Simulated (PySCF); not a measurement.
Al(H)2(OH)(OMe2) (C₂H₉AlO₂), SMILES COC.[AlH2][OH] (of its parts, which are bonded in the computed structure), neutral, multiplicity 1.

Geometry: PBE0-D3(BJ)/def2-SVP. The structure was generated by enumeration; whether it is a known compound was not checked.

Method: PBE/def2-TZVP (PySCF).

Isolated molecule, no solvent.

Computed frontier levels, gap, dipole moment and polarisability:
```
Quantity                                                                                                         Value
---------------------------------------------------------------------------------------------  -----------------------
highest occupied level                                                                                        -5.82 eV
lowest empty level                                                                                            -0.30 eV
orbital gap                                                                                                    5.53 eV
dipole moment                                                                                                   4.31 D
quadrupole, principal values (traceless, Buckingham form, about the centre of nuclear charge)  -8.36, -2.09, 10.45 D·Å
mean static polarisability                                                                        64.4 bohr³ (9.54 Å³)
polarisability, principal values                                                                58.9, 65.2, 69.0 bohr³
```
